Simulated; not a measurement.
The numbers below are computed, except where a source is named.
All-electron atom: the protactinium ion Pa+ in [Rn] 5f4 (not the ground configuration). Code: a radial shooting solver on a logarithmic mesh with Libxc functionals. Model: scalar-relativistic Kohn-Sham, BLYP, spin-polarised, spherical densities, finite nucleus; open shells are filled with parallel spins first (spin-orbit coupling, left out, can overturn this in heavy ions); Fermi nuclear charge, rms radius 5.6995 fm.

X-ray form factor f0, the Fourier transform of the density (f0(0) = 90):

sin(theta)/lambda (1/angstrom),f0 (electrons)
0.05,88.725
0.1,85.446
0.15,81.114
0.2,76.468
0.25,71.968
0.3,67.827
0.4,60.712
0.5,54.779
0.6,49.646
0.8,41.255
1,34.888
1.25,28.727
1.5,23.835
2,17.317

Run time: the calculation behind this took 0.5 s of wall time on one thread (processor not recorded).
